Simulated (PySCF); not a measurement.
Compound: C₃H₅F₃Se₂.
Structure used (PBE0-D3(BJ)/def2-SVP), in Å, numbered top down from 1:
```xyz
13
C3H5F3Se2 angstrom
C      2.836   -0.316    0.061
Se     1.472    0.212    1.349
Se     0.141    1.542    0.001
C     -1.157    0.227   -0.636
C     -2.312   -0.006    0.306
F     -3.014    1.109    0.508
F     -1.915   -0.457    1.495
F     -3.147   -0.918   -0.212
H      3.351    0.567   -0.337
H      2.396   -0.906   -0.753
H      3.553   -0.940    0.616
H     -1.561    0.613   -1.583
H     -0.648   -0.726   -0.832
```

All values: CAM-B3LYP/def2-SVPD (PySCF, non-relativistic), on one gas-phase PBE0-D3(BJ)/def2-SVP geometry that isn't relaxed in the solvent. The solvent is an IEF-PCM continuum (van der Waals radii × 1.2). The model holds no explicit solvent molecules, cavitation or dispersion. Spin–orbit coupling is left out although an atom past zinc is present.

Gas phase at CAM-B3LYP/def2-SVPD: HOMO -8.16 eV, LUMO -0.53 eV, dipole 3.31 D.

Task: What does the continuum do to the energy, the frontier levels and the dipole at CAM-B3LYP/def2-SVPD in cyclohexane and dimethylsulfoxide?

Result: 
| solvent | ε | E(solvent) − E(gas) (kcal/mol) | polarisation term (kcal/mol) | distortion of the solute (kcal/mol) | HOMO (eV) | LUMO (eV) | dipole (D) |
| --- | --- | --- | --- | --- | --- | --- | --- |
| cyclohexane | 2.017 | -1.98 | -2.11 | 0.13 | -8.08 | -0.42 | 3.70 |
| dimethylsulfoxide | 46.83 | -5.26 | -6.34 | 1.08 | -8.02 | -0.33 | 4.42 |

Polarisation term: ½ Σ q·V over the induced surface charges. Distortion: the rise of the solute's own energy as its density leaves the gas-phase optimum. From cyclohexane to dimethylsulfoxide the lowering changes by a factor 2.65, Onsager's factor (ε − 1)/(2ε + 1) by 2.40 and ε itself by 23.2.

Task: Which radius a makes the point-dipole formula ΔE = −[(ε − 1)/(2ε + 1)]·μ²/a³ give the value in dimethylsulfoxide, with the gas-phase dipole?

Result: μ = 1.301 au and |ΔE| = 0.00839 Eh give a = 2.44 Å; the farthest nucleus lies 3.73 Å from the centroid of the nuclei, so such a sphere wouldn't even hold the nuclei. The formula assumes a rigid point dipole at the centre of a sphere.

Task: Give the dipole vector in the frame of the coordinates (D, pointing from negative to positive charge), gas and dimethylsulfoxide.

Result: Gas (2.40, -0.74, -2.14), solvent (2.89, -1.20, -3.13). Its length changes by +34 % and its direction by 6°.

Task: How does the static polarisability (CAM-B3LYP/def2-SVPD, frozen core, with the continuum's full static response) change?

Result: 
```csv
medium,isotropic (au),principal values (au),⟨r²⟩ of the electrons (bohr²)
gas,96.3,"83.3, 85.7, 119.8",2095.0
cyclohexane,109.2,"94.9, 97.4, 135.4",2094.8
dimethylsulfoxide,136.0,"121.5, 122.9, 163.5",2094.5
```

The isotropic value in dimethylsulfoxide is 1.41 times the gas-phase one; no cavity-field correction is applied. ⟨r²⟩ is taken about the centre of nuclear charge.

On one thread, Arm Neoverse V2, on a shared host, this took 83 s wall. This is the whole response run at CAM-B3LYP/def2-SVPD in dimethylsulfoxide, SCF included.
